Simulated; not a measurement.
Si XI, 4 electrons, occupied as [He] 2s2.

Calculated with a radial shooting solver on a logarithmic mesh with Libxc functionals: Dirac Kohn-Sham, PBE, spin-unpolarised, spherical densities, point nucleus.

Energy parts (eV):
part                      energy
total                  -6106.776
kinetic                 6136.403
electron-nucleus      -12798.909
Hartree                  852.817
exchange-correlation    -297.086

Orbitals (lengths in bohr, moments of r in powers of bohr; <r^-3> diverges for s and p1/2):
orbital  occ.  eigenvalue (eV)  <r^-3>
1s1/2       2        -2213.692       -
2s1/2       2        -454.3190       -
2p1/2       0        -426.6519       -
2p3/2       0        -425.5645   76.83
3s1/2       0        -182.6729       -
3d3/2       0        -167.3623   3.498
3d5/2       0        -167.2894   3.482

The highest occupied level is 2s1/2 at -454.32 eV. The density falls to 0.001 e/bohr^3 at r = 1.29 bohr. Summed over all electrons, <r^2> = 0.5704 bohr^2, which gives a Langevin (diamagnetic) susceptibility term of -0.452 x 10^-6 cm^3/mol.

Timing: the run behind this took 0.06 s on one thread (processor not recorded).
